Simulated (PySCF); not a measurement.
**How methods differ on the excitation energy of At⁺**

At⁺ [Xe] 4f14 5d10 6s2 6p4 (3P) → At⁺ [Xe] 4f14 5d10 6s1 6p5 (3P), as a difference of total energies. Calculation: PySCF 2.14, in aug-cc-pVTZ-PP with one added diffuse shell each of d, f type with ECP60MDF (6s5p5d3f, 67 functions); scalar relativity through the core potential. Correlated levels: valence: 5s2 5p6 5d10 frozen. The calculations carry no spin-orbit coupling.

```csv
method,excitation energy (eV)
UHF,14.265
LDA,13.477
PBE,13.360
PBE0,13.631
r2SCAN,13.537
r2SCAN0,13.766
BHandHLYP,13.843
M06-2X,13.866
TPSSh,13.467
MP2 (valence),13.353
SCS-MP2 (valence),13.215
```

Question: How much does correlation contribute at MP2 (valence)?

Answer: 13.353 − (14.265) = -0.912 eV, measured against UHF.

Spin-orbit coupling is strong in these open shells (close to jj coupling). The scalar numbers leave it out and a first-order estimate fails, so it can dominate the gap to the real levels.
